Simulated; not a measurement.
The numbers below are computed, except where a source is named.
Task: Coulomb parameter of the 4d shell of the silver ion Ag+ in the model configuration [Kr] 4d9 5s1, as a second difference U = [E(n + 0.25) + E(n - 0.25) - 2 E(n)] / (0.25)^2 with all orbitals relaxed. "Bare": the charge of the atom changes with n. "Screened": the 5s shell takes up the change at fixed total charge, which measures U(4d,4d) + U(5s,5s) - 2 U(4d,5s). Level of theory: Dirac Kohn-Sham, PBEsol, spin-unpolarised, spherical densities, finite nucleus; open shells are shared between the two j in proportion to 2j + 1; Fermi nuclear charge, rms radius 4.5454 fm (a radial shooting solver on a logarithmic mesh with Libxc functionals). Estimate both.

Result: U(bare) = 12.860 eV, U(screened by 5s) = 2.184 eV.

Cost: 5 timed runs behind this took 0.15 to 0.22 s of wall time each (median 0.16 s), on one thread (processor not recorded).
